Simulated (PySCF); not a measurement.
Species: CH8ClO2Si3 (doublet state).
SMILES with atom numbers: `[SiH2:1][CH2:2][O:3][SiH2:4][O:5][SiH2:6][Cl:7]` (hydrogens: H8, H9 on Si1; H10, H11 on C2; H12, H13 on Si4; H14, H15 on Si6)

Cartesian coordinates in Å at the GFN2-xTB level; atoms count from 1:
```
atom  x, y, z in Å
Si1   -2.8034    0.6195    0.8326
C2    -1.8758   -1.0013    0.4633
O3    -0.5103   -0.7400    0.1963
Si4    0.1826   -0.2105   -1.1527
O5     1.7570   -0.0995   -0.7918
Si6    2.9711    0.2620    0.1984
Cl7    2.7627    2.1456    0.8415
H8    -3.0399    1.4009   -0.3771
H9    -2.1778    1.3735    1.9100
H10   -1.8940   -1.6830    1.3182
H11   -2.3190   -1.5281   -0.3875
H12    0.1255   -1.1879   -2.2324
H13   -0.2776    1.1207   -1.5423
H14    2.9485   -0.6214    1.3546
H15    4.1458    0.1575   -0.6530
```

The hyperfine couplings belong to this conformer and change with its torsions.

Computed with PySCF, UKS B3LYP, pcH-1 on C Cl H O Si, non-relativistic, mean-field spin-orbit, GIAO. Geometry: GFN2-xTB, one conformer, isolated molecule. Couplings are sensitive to structure, and on GFN2-xTB geometries they can be far from those on DFT ones, by a factor of two or more for some ions and for spin on atoms past the first row. No stability test was run, so a lower SCF solution isn't excluded.

(1) What is the g tensor, term by term?

(2) How much does each term add to the isotropic shift?

(3) What effective moment and Curie constant follow for a powder?

(4) What are the electron Larmor frequencies g μB B/h along the three axes at 330 mT?

(5) In a frozen sample, at which fields do the three g values resonate at 9.5, 34, 94 and 263 GHz (hyperfine left aside), and which band first spreads them over more than twice a line width of 0.5 mT?

Results:

(1) 
```
                    Δg (ppm)     1     2     3
relativistic mass correction  -139  -139  -139
            gauge correction    22   110    83
   orbital Zeeman/spin–orbit  -112  1035  2112
                       total  -229  1006  2056
```

So g = 2.00209, 2.00333, 2.00438 and g_iso = 2.00326; the tensor is rhombic: the two nearest values differ by 46 % of g3 − g1. 

(2) The orbital-Zeeman/spin–orbit term 1011, the mass correction -139 and the gauge correction 72 ppm, for a total of 944 ppm. The orbital-Zeeman/spin–orbit term is the largest in size. The mass correction is the same along every axis, so the anisotropy comes from the other two: their spans along these axes are 88 (gauge) and 2224 ppm (orbital Zeeman/spin–orbit).

(3) With the mean of g² = 4.0131 and S(S+1) = 0.75: μ_eff = √(⟨g²⟩S(S+1)) = 1.735 μB and χT = 0.12505·⟨g²⟩·S(S+1) = 0.376 cm³ K/mol (cgs; spin-Hamiltonian part alone).

(4) 9.2472, 9.2529, 9.2577 GHz for g1, g2 and g3, a range of 10.6 MHz.

(5) 
```json
{"band": "X", "GHz": "9.5", "B(g3) mT": "338.64", "B(g2) mT": "338.81", "B(g1) mT": "339.02", "spread mT": "0.39"}
{"band": "Q", "GHz": "34.0", "B(g3) mT": "1211.96", "B(g2) mT": "1212.60", "B(g1) mT": "1213.34", "spread mT": "1.38"}
{"band": "W", "GHz": "94.0", "B(g3) mT": "3350.71", "B(g2) mT": "3352.47", "B(g1) mT": "3354.54", "spread mT": "3.82"}
{"band": "J", "GHz": "263.0", "B(g3) mT": "9374.87", "B(g2) mT": "9379.78", "B(g1) mT": "9385.57", "spread mT": "10.70"}
```

The spread grows in proportion to the frequency. Q band is the first where it exceeds 1.0 mT.

The largest Mulliken spin population is on Si1 (+0.99). The angles at Si1 add up to 337.9°, so it is pyramidal.

The HOMO–LUMO gaps are 6.00 eV among the α and 4.92 eV among the β orbitals.

Time and hardware: the PySCF run behind this (15 atoms in its input) needed 2.2 min on one thread of Arm Neoverse V1, with a peak memory of 1 GiB. The host was shared with other jobs.
